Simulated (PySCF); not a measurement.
PySCF was given this input:
```python
from pyscf import gto, scf, dft

mol = gto.M(
    atom='''
C    -1.19313295    0.22923342   -0.14377722
C     0.17798836   -0.43028425   -0.21453957
N     1.14617846    0.31410065    0.45646090
H    -1.93180819   -0.36761044   -0.67294346
H    -1.14924284    1.21969932   -0.58787706
H    -1.49733299    0.33708216    0.89352925
H     0.12084398   -1.46133405    0.19198873
H     0.46550918   -0.58740119   -1.27484163
H     2.05964920   -0.13283533    0.40481861
''',
    basis='lanl2dz',
    spin=1,
    verbose=4,
)

mf = dft.UKS(mol)
mf.xc = 'tpss'
mf = mf.density_fit(auxbasis='def2-universal-jkfit')
mf.kernel()
```

Q: Estimate the Mulliken (on the basis functions themselves) charges in atom order that DF-TPSS/LANL2DZ (PySCF) returns for this input.

A: C1 -0.58, C2 -0.36, N3 -0.28, H4 0.18, H5 0.21, H6 0.21, H7 0.20, H8 0.20, H9 0.23

Q: Give the total energy at the level DF-TPSS/LANL2DZ.

A: -134.5055 Eh

Q: Predict the nuclear repulsion energy from DF-TPSS/LANL2DZ.

A: 76.3918 Eh

Q: Estimate the dipole moment that DF-TPSS/LANL2DZ returns for this input.

A: 2.22 D

Q: What is the computed number of basis functions (DF-TPSS/LANL2DZ)?

A: 39

These values belong to the state on which the SCF converged, which isn't shown to be the lowest.

Q: Roughly what does it cost on one core?

A: very roughly 17 core-seconds.
